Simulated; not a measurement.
Molecular dynamics of ClF$_{2}$GeH$_{3}$

input.yaml

```yaml
crystal:
  periodic: [false, false, false]
  atoms:
    - { symbol: Ge, position_ang: [0.139098, -0.268888, -0.054789] }
    - { symbol: H, position_ang: [0.866754, 0.381338, 1.444636] }
    - { symbol: Cl, position_ang: [1.862282, 0.400882, -1.135077] }
    - { symbol: H, position_ang: [-1.081231, 0.616832, -0.039445] }
    - { symbol: F, position_ang: [-0.269347, -1.628155, -1.016719] }
    - { symbol: F, position_ang: [0.068738, -1.496914, 1.480149] }
    - { symbol: H, position_ang: [0.574208, -0.523095, 1.788046] }
basis:
  gaussian: { orbitals: def2-SVP }
hamiltonian:
  xc: hf
md:
  timestep: 0.5
  n_steps: 200
  ensemble: nve
  temperature: 100.0
  initial_velocities: maxwell_boltzmann
  seed: 2533
```

Launched with:

```bash
$ dft run input.yaml --threads 1 --pin off --max-ram 2048MiB --backend cpu --events-out ev --progress --plain --runs-dir out
```

It starts at the highest image of a converged band. Of that band: Neighbouring images differ by up to 2.5 eV, so the band resolves the path poorly. A vibrational analysis at the climbing image gives one clearly imaginary mode, 1727i cm⁻¹: a first-order saddle point.

Output, in part (one step line in 3, the closing report, with atoms numbered from 0):

```
md step     0: t =     0.00 fs  T =   100.0 K  F+E_penalty+E_count = -74420.50379803 eV  E_kin = 0.064630 eV  conserved = -74420.43916804 eV  (35 SCF iters)
md step     3: t =     1.50 fs  T =    97.4 K  F+E_penalty+E_count = -74420.50205225 eV  E_kin = 0.062919 eV  conserved = -74420.43913275 eV  (36 SCF iters)
md step     6: t =     3.00 fs  T =    97.6 K  F+E_penalty+E_count = -74420.50209836 eV  E_kin = 0.063053 eV  conserved = -74420.43904502 eV  (35 SCF iters)
md step     9: t =     4.50 fs  T =   119.5 K  F+E_penalty+E_count = -74420.51621510 eV  E_kin = 0.077265 eV  conserved = -74420.43895045 eV  (34 SCF iters)
md step    12: t =     6.00 fs  T =   184.4 K  F+E_penalty+E_count = -74420.55814703 eV  E_kin = 0.119200 eV  conserved = -74420.43894732 eV  (34 SCF iters)
md step    15: t =     7.50 fs  T =   292.6 K  F+E_penalty+E_count = -74420.62857508 eV  E_kin = 0.189126 eV  conserved = -74420.43944954 eV  (35 SCF iters)
md step    18: t =     9.00 fs  T =   373.9 K  F+E_penalty+E_count = -74420.68130203 eV  E_kin = 0.241642 eV  conserved = -74420.43966004 eV  (35 SCF iters)
md step    21: t =    10.50 fs  T =   476.7 K  F+E_penalty+E_count = -74420.74664638 eV  E_kin = 0.308079 eV  conserved = -74420.43856738 eV  (34 SCF iters)
md step    24: t =    12.00 fs  T =   709.4 K  F+E_penalty+E_count = -74420.89933096 eV  E_kin = 0.458477 eV  conserved = -74420.44085365 eV  (34 SCF iters)
md step    27: t =    13.50 fs  T =   773.5 K  F+E_penalty+E_count = -74420.93932583 eV  E_kin = 0.499915 eV  conserved = -74420.43941100 eV  (35 SCF iters)
md step    30: t =    15.00 fs  T =   877.3 K  F+E_penalty+E_count = -74421.00565894 eV  E_kin = 0.566998 eV  conserved = -74420.43866051 eV  (34 SCF iters)
md step    33: t =    16.50 fs  T =  1143.1 K  F+E_penalty+E_count = -74421.17967878 eV  E_kin = 0.738815 eV  conserved = -74420.44086358 eV  (33 SCF iters)
md step    36: t =    18.00 fs  T =  1245.1 K  F+E_penalty+E_count = -74421.24364914 eV  E_kin = 0.804707 eV  conserved = -74420.43894213 eV  (34 SCF iters)
md step    39: t =    19.50 fs  T =  1390.8 K  F+E_penalty+E_count = -74421.33924431 eV  E_kin = 0.898888 eV  conserved = -74420.44035606 eV  (34 SCF iters)
md step    42: t =    21.00 fs  T =  1442.2 K  F+E_penalty+E_count = -74421.37210247 eV  E_kin = 0.932080 eV  conserved = -74420.44002256 eV  (34 SCF iters)
md step    45: t =    22.50 fs  T =  1441.2 K  F+E_penalty+E_count = -74421.36986994 eV  E_kin = 0.931477 eV  conserved = -74420.43839301 eV  (36 SCF iters)
md step    48: t =    24.00 fs  T =  1655.0 K  F+E_penalty+E_count = -74421.51018151 eV  E_kin = 1.069653 eV  conserved = -74420.44052850 eV  (36 SCF iters)
md step    51: t =    25.50 fs  T =  1753.7 K  F+E_penalty+E_count = -74421.57284724 eV  E_kin = 1.133444 eV  conserved = -74420.43940337 eV  (35 SCF iters)
md step    54: t =    27.00 fs  T =  1888.6 K  F+E_penalty+E_count = -74421.66027326 eV  E_kin = 1.220620 eV  conserved = -74420.43965281 eV  (35 SCF iters)
md step    57: t =    28.50 fs  T =  2031.3 K  F+E_penalty+E_count = -74421.75323666 eV  E_kin = 1.312837 eV  conserved = -74420.44039950 eV  (36 SCF iters)
md step    60: t =    30.00 fs  T =  2073.2 K  F+E_penalty+E_count = -74421.77816919 eV  E_kin = 1.339941 eV  conserved = -74420.43822793 eV  (36 SCF iters)
md step    63: t =    31.50 fs  T =  2344.5 K  F+E_penalty+E_count = -74421.95563057 eV  E_kin = 1.515253 eV  conserved = -74420.44037780 eV  (35 SCF iters)
md step    66: t =    33.00 fs  T =  2514.5 K  F+E_penalty+E_count = -74422.06498198 eV  E_kin = 1.625132 eV  conserved = -74420.43985047 eV  (35 SCF iters)
md step    69: t =    34.50 fs  T =  2670.9 K  F+E_penalty+E_count = -74422.16568855 eV  E_kin = 1.726173 eV  conserved = -74420.43951538 eV  (35 SCF iters)
md step    72: t =    36.00 fs  T =  2845.8 K  F+E_penalty+E_count = -74422.27992578 eV  E_kin = 1.839234 eV  conserved = -74420.44069208 eV  (35 SCF iters)
md step    75: t =    37.50 fs  T =  2884.4 K  F+E_penalty+E_count = -74422.30261826 eV  E_kin = 1.864189 eV  conserved = -74420.43842927 eV  (35 SCF iters)
md step    78: t =    39.00 fs  T =  3124.1 K  F+E_penalty+E_count = -74422.45963365 eV  E_kin = 2.019120 eV  conserved = -74420.44051321 eV  (35 SCF iters)
md step    81: t =    40.50 fs  T =  3241.5 K  F+E_penalty+E_count = -74422.53508875 eV  E_kin = 2.094964 eV  conserved = -74420.44012461 eV  (35 SCF iters)
md step    84: t =    42.00 fs  T =  3300.5 K  F+E_penalty+E_count = -74422.57267085 eV  E_kin = 2.133122 eV  conserved = -74420.43954881 eV  (35 SCF iters)
md step    87: t =    43.50 fs  T =  3360.2 K  F+E_penalty+E_count = -74422.61246342 eV  E_kin = 2.171716 eV  conserved = -74420.44074723 eV  (34 SCF iters)
md step    90: t =    45.00 fs  T =  3272.3 K  F+E_penalty+E_count = -74422.55334647 eV  E_kin = 2.114885 eV  conserved = -74420.43846193 eV  (34 SCF iters)
md step    93: t =    46.50 fs  T =  3378.3 K  F+E_penalty+E_count = -74422.62391445 eV  E_kin = 2.183416 eV  conserved = -74420.44049886 eV  (33 SCF iters)
md step    96: t =    48.00 fs  T =  3363.9 K  F+E_penalty+E_count = -74422.61403996 eV  E_kin = 2.174075 eV  conserved = -74420.43996483 eV  (33 SCF iters)
md step    99: t =    49.50 fs  T =  3322.2 K  F+E_penalty+E_count = -74422.58629432 eV  E_kin = 2.147138 eV  conserved = -74420.43915658 eV  (33 SCF iters)
md step   102: t =    51.00 fs  T =  3346.7 K  F+E_penalty+E_count = -74422.60355129 eV  E_kin = 2.162978 eV  conserved = -74420.44057354 eV  (34 SCF iters)
md step   105: t =    52.50 fs  T =  3265.7 K  F+E_penalty+E_count = -74422.54896674 eV  E_kin = 2.110614 eV  conserved = -74420.43835266 eV  (33 SCF iters)
md step   108: t =    54.00 fs  T =  3407.9 K  F+E_penalty+E_count = -74422.64283407 eV  E_kin = 2.202494 eV  conserved = -74420.44034051 eV  (33 SCF iters)
md step   111: t =    55.50 fs  T =  3459.7 K  F+E_penalty+E_count = -74422.67594316 eV  E_kin = 2.236028 eV  conserved = -74420.43991487 eV  (34 SCF iters)
md step   114: t =    57.00 fs  T =  3489.7 K  F+E_penalty+E_count = -74422.69447722 eV  E_kin = 2.255401 eV  conserved = -74420.43907598 eV  (32 SCF iters)
md step   117: t =    58.50 fs  T =  3583.3 K  F+E_penalty+E_count = -74422.75664793 eV  E_kin = 2.315897 eV  conserved = -74420.44075081 eV  (34 SCF iters)
md step   120: t =    60.00 fs  T =  3540.0 K  F+E_penalty+E_count = -74422.72656793 eV  E_kin = 2.287929 eV  conserved = -74420.43863861 eV  (34 SCF iters)
md step   123: t =    61.50 fs  T =  3674.9 K  F+E_penalty+E_count = -74422.81548333 eV  E_kin = 2.375059 eV  conserved = -74420.44042453 eV  (35 SCF iters)
md step   126: t =    63.00 fs  T =  3702.4 K  F+E_penalty+E_count = -74422.83294556 eV  E_kin = 2.392860 eV  conserved = -74420.44008515 eV  (33 SCF iters)
md step   129: t =    64.50 fs  T =  3675.3 K  F+E_penalty+E_count = -74422.81440316 eV  E_kin = 2.375346 eV  conserved = -74420.43905692 eV  (33 SCF iters)
md step   132: t =    66.00 fs  T =  3698.7 K  F+E_penalty+E_count = -74422.83130978 eV  E_kin = 2.390488 eV  conserved = -74420.44082153 eV  (33 SCF iters)
md step   135: t =    67.50 fs  T =  3582.3 K  F+E_penalty+E_count = -74422.75383738 eV  E_kin = 2.315225 eV  conserved = -74420.43861276 eV  (34 SCF iters)
md step   138: t =    69.00 fs  T =  3665.4 K  F+E_penalty+E_count = -74422.80911097 eV  E_kin = 2.368938 eV  conserved = -74420.44017319 eV  (36 SCF iters)
md step   141: t =    70.50 fs  T =  3687.0 K  F+E_penalty+E_count = -74422.82326275 eV  E_kin = 2.382912 eV  conserved = -74420.44035114 eV  (34 SCF iters)
md step   144: t =    72.00 fs  T =  3612.1 K  F+E_penalty+E_count = -74422.77313449 eV  E_kin = 2.334469 eV  conserved = -74420.43866548 eV  (34 SCF iters)
md step   147: t =    73.50 fs  T =  3604.1 K  F+E_penalty+E_count = -74422.77025742 eV  E_kin = 2.329343 eV  conserved = -74420.44091442 eV  (34 SCF iters)
md step   150: t =    75.00 fs  T =  3443.0 K  F+E_penalty+E_count = -74422.66395030 eV  E_kin = 2.225209 eV  conserved = -74420.43874117 eV  (35 SCF iters)
md step   153: t =    76.50 fs  T =  3471.1 K  F+E_penalty+E_count = -74422.68303668 eV  E_kin = 2.243398 eV  conserved = -74420.43963883 eV  (35 SCF iters)
md step   156: t =    78.00 fs  T =  3529.8 K  F+E_penalty+E_count = -74422.72214141 eV  E_kin = 2.281326 eV  conserved = -74420.44081552 eV  (35 SCF iters)
md step   159: t =    79.50 fs  T =  3460.0 K  F+E_penalty+E_count = -74422.67428996 eV  E_kin = 2.236221 eV  conserved = -74420.43806923 eV  (35 SCF iters)
md step   162: t =    81.00 fs  T =  3522.4 K  F+E_penalty+E_count = -74422.71756908 eV  E_kin = 2.276546 eV  conserved = -74420.44102358 eV  (34 SCF iters)
md step   165: t =    82.50 fs  T =  3428.0 K  F+E_penalty+E_count = -74422.65439979 eV  E_kin = 2.215513 eV  conserved = -74420.43888667 eV  (35 SCF iters)
md step   168: t =    84.00 fs  T =  3478.0 K  F+E_penalty+E_count = -74422.68727559 eV  E_kin = 2.247843 eV  conserved = -74420.43943215 eV  (35 SCF iters)
md step   171: t =    85.50 fs  T =  3574.5 K  F+E_penalty+E_count = -74422.75135676 eV  E_kin = 2.310228 eV  conserved = -74420.44112836 eV  (35 SCF iters)
md step   174: t =    87.00 fs  T =  3511.4 K  F+E_penalty+E_count = -74422.70740419 eV  E_kin = 2.269427 eV  conserved = -74420.43797758 eV  (35 SCF iters)
md step   177: t =    88.50 fs  T =  3591.2 K  F+E_penalty+E_count = -74422.76240386 eV  E_kin = 2.321010 eV  conserved = -74420.44139380 eV  (35 SCF iters)
md step   180: t =    90.00 fs  T =  3459.7 K  F+E_penalty+E_count = -74422.67502664 eV  E_kin = 2.236018 eV  conserved = -74420.43900900 eV  (35 SCF iters)
md step   183: t =    91.50 fs  T =  3429.3 K  F+E_penalty+E_count = -74422.65567081 eV  E_kin = 2.216326 eV  conserved = -74420.43934513 eV  (35 SCF iters)
md step   186: t =    93.00 fs  T =  3447.6 K  F+E_penalty+E_count = -74422.66929961 eV  E_kin = 2.228201 eV  conserved = -74420.44109880 eV  (35 SCF iters)
md step   189: t =    94.50 fs  T =  3322.8 K  F+E_penalty+E_count = -74422.58542844 eV  E_kin = 2.147518 eV  conserved = -74420.43791042 eV  (35 SCF iters)
md step   192: t =    96.00 fs  T =  3368.9 K  F+E_penalty+E_count = -74422.61863425 eV  E_kin = 2.177303 eV  conserved = -74420.44133152 eV  (35 SCF iters)
md step   195: t =    97.50 fs  T =  3222.4 K  F+E_penalty+E_count = -74422.52149228 eV  E_kin = 2.082634 eV  conserved = -74420.43885876 eV  (35 SCF iters)
md step   198: t =    99.00 fs  T =  3201.3 K  F+E_penalty+E_count = -74422.50823362 eV  E_kin = 2.068996 eV  conserved = -74420.43923804 eV  (35 SCF iters)
md step   200: t =   100.00 fs  T =  3256.9 K  F+E_penalty+E_count = -74422.54592680 eV  E_kin = 2.104938 eV  conserved = -74420.44098863 eV  (36 SCF iters)
Total energy: -74422.54592680 eV, -2734.9781173964 hartree
Atom 0 at     0.046053     0.230895    -0.610528 Å, force     0.186156    -0.285804    -0.513014 eV/Å
Atom 1 at    -0.384996     0.893470     0.637107 Å, force     0.204186     1.114289     0.645645 eV/Å
Atom 2 at     2.047432     0.441176    -1.393210 Å, force    -0.189132     0.140669     0.383890 eV/Å
Atom 3 at    -0.837528     0.560452    -1.804058 Å, force    -0.120858    -0.415665     0.032127 eV/Å
Atom 4 at    -0.013530    -1.353407     0.041450 Å, force    -0.070777    -0.535518    -0.536624 eV/Å
Atom 5 at    -0.108960    -3.654705     3.078691 Å, force     0.211443     0.374023     0.237813 eV/Å
Atom 6 at     0.302673    -2.916211     3.408665 Å, force    -0.221018    -0.391994    -0.249837 eV/Å
Dipole moment:    -0.163879     0.748258     0.067942 e Å
```

The run went to its last step. The conserved energy stayed within 0.32 meV per atom of its start (net change -0.26 meV per atom), so the integration is sound. The kinetic energy rose, since the run started high on the potential surface and went downhill. It ends in pieces (ClFGeH2 + FH), so much of that is their flight and rotation, not heat. A run of 0.1 ps of so small a system gives no equilibrium averages. The orbitals stay closed-shell, which can raise the energy where a bond breaks towards radicals; this wasn't checked here.

Between its relaxed ends the band would form Ge1–F6, H2–H7 and break Ge1–H2, F6–H7. These pairs go: Ge1–F6 1.97 → 5.36 Å, H2–H7 1.01 → 4.76 Å, Ge1–H2 1.79 → 1.48 Å, F6–H7 1.14 → 0.91 Å. In the last frame they stand as before the step (other bonds may differ from the relaxed reactants and products). It ends as ClFGeH2 + FH. Pairs count as bonded within 1.25 times the sum of covalent radii (0.12 Å more for H–H).

Last frame:

```xyz
7
Properties=species:S:1:pos:R:3
Ge 0.046 0.231 -0.611
H -0.385 0.893 0.637
Cl 2.047 0.441 -1.393
H -0.838 0.560 -1.804
F -0.013 -1.353 0.041
F -0.109 -3.655 3.079
H 0.303 -2.916 3.409
```

The run took 6.5 min on 1 thread of Arm Neoverse V1, on a shared host, peak memory 0.18 GiB.
